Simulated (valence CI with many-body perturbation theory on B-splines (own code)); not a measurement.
## E1 transitions of Bh⁹¹⁺

Level of theory: relativistic CI+MBPT: six valence electrons over a frozen Dirac-Fock core [Ne], a basis of 9 s, 9 p, 8 d, 6 f, 3 g, 1 h functions for each j, with the one-electron correlation potential Σ1 (screened to all orders), the two-electron term Σ2, the three-electron term Σ3, Breit, model QED; selected single and double excitations, second order for the rest, scaled by the run's own slope (own B-spline code, finite nucleus).

The last digits are not significant, and no measured levels were compared; by estimate large intervals hold to a few tenths of a per cent, small ones and those within an open d or f shell to about a per cent. Among the levels kept, up to 1500 cm⁻¹ of a level comes from second order outside the variational space, and about a tenth of that is noise between levels of different J, which matters for small intervals.

Lines 51 to 100 of 181 in falling wavelength, among levels below 3111.0 eV, chosen from the strongest by gf and those to the six lowest levels. Wavelengths and rates use the calculated energies. Electric multipoles are in the length gauge with retardation, E1 and E2 with the static RPA response of the core. Weak lines are less certain than strong ones. Lines between different terms over intervals too small for the method are left out, as are lines whose strength nearly cancels. The highest levels of a list are the least certain.

Levels are named by their leading jj configuration (3d3/2^4 stands for four electrons in 3d with j = 3/2), which in mixed levels can hold well under half, so a name can repeat and another be missing. Letters in brackets count levels of one name in rising energy.

```csv
λ vac (nm),Upper,Lower,A (s⁻¹),log gf,Branch %
3.385,(3s^2 3p1/2 3p3/2^2 3d3/2) J=0,(3s^2 3p1/2 3p3/2^3) J=1,4.38e+10,-2.12,31.1
3.383,(3s^2 3p1/2^2 3d3/2 3d5/2) J=3,(3s^2 3p1/2^2 3p3/2 3d5/2) J=3,9.15e+09,-1.96,0.4
3.372,(3s 3p1/2^2 3p3/2^2 3d3/2) J=2 [c],(3s^2 3p1/2 3p3/2^2 3d3/2) J=3 [b],2.10e+10,-1.75,0.0
3.354,(3s 3p1/2^2 3p3/2^2 3d3/2) J=1 [b],(3s^2 3p1/2 3p3/2^2 3d3/2) J=0,4.36e+10,-1.66,0.2
3.340,(3s^2 3p1/2 3p3/2 3d3/2^2) J=3 [a],(3s^2 3p1/2 3p3/2^2 3d3/2) J=4,1.33e+11,-0.81,0.7
3.331,(3s 3p1/2^2 3p3/2^2 3d3/2) J=1 [b],(3s^2 3p1/2 3p3/2^2 3d3/2) J=2 [a],4.15e+10,-1.68,0.2
3.311,(3s^2 3p1/2^2 3d3/2 3d5/2) J=1,(3s^2 3p1/2^2 3p3/2 3d5/2) J=1,8.34e+09,-2.39,0.3
3.307,(3s 3p1/2^2 3p3/2^2 3d3/2) J=3,(3s 3p1/2^2 3p3/2^3) J=2,2.82e+10,-1.49,0.2
3.307,(3s^2 3p1/2 3p3/2 3d3/2^2) J=1,(3s^2 3p1/2 3p3/2^2 3d3/2) J=1 [b],3.97e+10,-1.71,0.4
3.300,(3s^2 3p1/2 3p3/2 3d3/2^2) J=2,(3s^2 3p1/2 3p3/2^2 3d3/2) J=2 [a],7.93e+09,-2.19,0.1
3.287,(3s 3p1/2^2 3p3/2^2 3d3/2) J=0,(3s^2 3p1/2 3p3/2^2 3d3/2) J=1 [b],2.36e+11,-1.42,1.1
3.247,(3s^2 3p1/2^2 3p3/2 3d3/2) J=2,(3s^2 3p1/2^2 3p3/2^2) J=2,2.44e+10,-1.72,100.0
3.231,(3s^2 3p1/2^2 3d3/2^2) J=2,(3s^2 3p1/2^2 3p3/2 3d3/2) J=1,2.32e+10,-1.74,32.4
3.231,(3s^2 3p1/2^2 3d3/2 3d5/2) J=2,(3s^2 3p1/2^2 3p3/2 3d5/2) J=3,1.81e+10,-1.85,0.7
3.226,(3s 3p1/2^2 3p3/2^2 3d3/2) J=1 [b],(3s^2 3p1/2 3p3/2^2 3d3/2) J=1 [a],1.77e+10,-2.08,0.1
3.223,(3s^2 3p1/2^2 3d3/2^2) J=2,(3s^2 3p1/2^2 3p3/2 3d3/2) J=3,2.00e+10,-1.81,27.9
3.213,(3s 3p1/2^2 3p3/2^2 3d3/2) J=1 [c],(3s^2 3p1/2 3p3/2^2 3d3/2) J=2 [b],1.90e+10,-2.05,0.0
3.189,(3s^2 3p1/2^2 3d3/2 3d5/2) J=4,(3s^2 3p1/2^2 3p3/2 3d5/2) J=3,9.83e+09,-1.87,0.4
3.187,(3s^2 3p1/2 3p3/2 3d3/2^2) J=1,(3s^2 3p1/2 3p3/2^2 3d3/2) J=2 [a],6.12e+09,-2.55,0.1
3.177,(3s 3p1/2^2 3p3/2^2 3d3/2) J=2 [b],(3s^2 3p1/2 3p3/2^2 3d3/2) J=1 [b],1.23e+10,-2.03,0.0
3.158,(3s 3p1/2^2 3p3/2^2 3d3/2) J=2 [c],(3s^2 3p1/2 3p3/2^2 3d3/2) J=2 [b],1.01e+10,-2.12,0.0
3.153,(3s^2 3p1/2^2 3d3/2 3d5/2) J=3,(3s^2 3p1/2^2 3p3/2 3d5/2) J=2,1.69e+10,-1.75,0.7
3.148,(3s 3p1/2^2 3p3/2^2 3d3/2) J=2 [b],(3s^2 3p1/2 3p3/2^2 3d3/2) J=3 [a],2.22e+10,-1.78,0.1
3.135,(3s^2 3p1/2 3p3/2 3d3/2^2) J=4,(3s^2 3p1/2 3p3/2^2 3d3/2) J=4,1.38e+10,-1.74,0.0
3.132,(3s^2 3p1/2^2 3p3/2 3d3/2) J=3,(3s^2 3p1/2^2 3p3/2^2) J=2,1.01e+10,-1.98,100.0
3.129,(3s^2 3p1/2 3p3/2^2 3d3/2) J=2 [b],(3s^2 3p1/2 3p3/2^3) J=2,1.41e+10,-1.98,0.3
3.125,(3s^2 3p1/2 3p3/2 3d3/2^2) J=3 [b],(3s^2 3p1/2 3p3/2^2 3d3/2) J=4,1.31e+10,-1.87,0.0
3.124,(3s^2 3p1/2^2 3p3/2 3d3/2) J=1,(3s^2 3p1/2^2 3p3/2^2) J=2,3.82e+10,-1.78,70.2
3.109,(3s^2 3p1/2^2 3d3/2^2) J=2,(3s^2 3p1/2^2 3p3/2 3d3/2) J=2,2.84e+10,-1.69,39.7
3.072,(3s^2 3p1/2 3p3/2 3d3/2^2) J=2,(3s 3p1/2^2 3p3/2^3) J=2,3.80e+09,-2.57,0.1
3.069,(3s^2 3p1/2 3p3/2 3d3/2^2) J=4,(3s^2 3p1/2 3p3/2^2 3d3/2) J=3 [a],9.69e+09,-1.91,0.0
3.033,(3s^2 3p1/2^2 3d3/2 3d5/2) J=3,(3s^2 3p1/2^2 3p3/2 3d5/2) J=4,1.32e+10,-1.89,0.5
2.982,(3s^2 3p1/2 3p3/2 3d3/2^2) J=3 [b],(3s^2 3p1/2 3p3/2^2 3d3/2) J=2 [a],1.28e+10,-1.92,0.0
2.973,(3s 3p1/2^2 3p3/2^2 3d3/2) J=1 [c],(3s^2 3p1/2 3p3/2^2 3d3/2) J=1 [b],1.57e+10,-2.20,0.0
2.965,(3s^2 3p1/2 3p3/2 3d3/2^2) J=3 [a],(3s 3p1/2^2 3p3/2^3) J=2,3.68e+09,-2.47,0.0
2.945,(3s^2 3p1/2^2 3d3/2 3d5/2) J=1,(3s^2 3p1/2^2 3p3/2 3d5/2) J=2,3.09e+10,-1.92,1.1
2.944,(3s^2 3p1/2 3p3/2^2 3d3/2) J=3 [b],(3s^2 3p1/2 3p3/2^3) J=2,5.22e+09,-2.32,0.0
2.908,(3s^2 3p1/2^2 3d3/2^2) J=0,(3s^2 3p1/2^2 3p3/2 3d3/2) J=1,9.93e+10,-1.90,100.0
2.902,(3s 3p1/2^2 3p3/2^2 3d3/2) J=2 [c],(3s^2 3p1/2 3p3/2^2 3d3/2) J=3 [a],4.48e+10,-1.55,0.0
2.876,(3s 3p1/2^2 3p3/2^2 3d3/2) J=1 [c],(3s^2 3p1/2 3p3/2^2 3d3/2) J=2 [a],3.22e+10,-1.92,0.0
2.876,(3s^2 3p1/2^2 3d3/2 3d5/2) J=4,(3s^2 3p1/2^2 3p3/2 3d5/2) J=4,4.06e+10,-1.34,1.5
2.868,(3s 3p1/2^2 3p3/2^2 3d3/2) J=2 [b],(3s 3p1/2^2 3p3/2^3) J=2,7.51e+09,-2.33,0.0
2.832,(3s 3p1/2^2 3p3/2^2 3d3/2) J=2 [c],(3s^2 3p1/2 3p3/2^2 3d3/2) J=2 [a],7.64e+09,-2.34,0.0
2.820,(3s^2 3p1/2 3p3/2^2 3d3/2) J=2 [c],(3s^2 3p1/2 3p3/2^3) J=2,7.51e+09,-2.35,0.0
2.674,(3s^2 3p1/2 3p3/2^2 3d3/2) J=1 [c],(3s^2 3p1/2 3p3/2^3) J=1,2.43e+10,-2.11,0.0
2.607,(3s^2 3p1/2 3p3/2^2 3d3/2) J=1 [d],(3s^2 3p1/2 3p3/2^3) J=2,1.22e+10,-2.43,0.0
1.519,(3s^2 3p1/2 3p3/2^2 3d5/2) J=1,(3s^2 3p1/2 3p3/2^3) J=2,6.97e+11,-1.14,54.8
1.496,(3s^2 3p1/2^2 3d5/2^2) J=2,(3s^2 3p1/2^2 3p3/2 3d5/2) J=1,1.29e+12,-0.66,24.6
1.496,(3s^2 3p1/2 3p3/2^2 3d5/2) J=1,(3s^2 3p1/2 3p3/2^3) J=1,3.92e+11,-1.40,30.8
1.491,(3s^2 3p1/2^2 3d5/2^2) J=4,(3s^2 3p1/2^2 3p3/2 3d5/2) J=3,3.48e+12,0.02,72.5
```

Cost: the run behind this took 5.7 min on one thread of Intel Xeon at 2.3 GHz. The host was shared, so the time is rough.
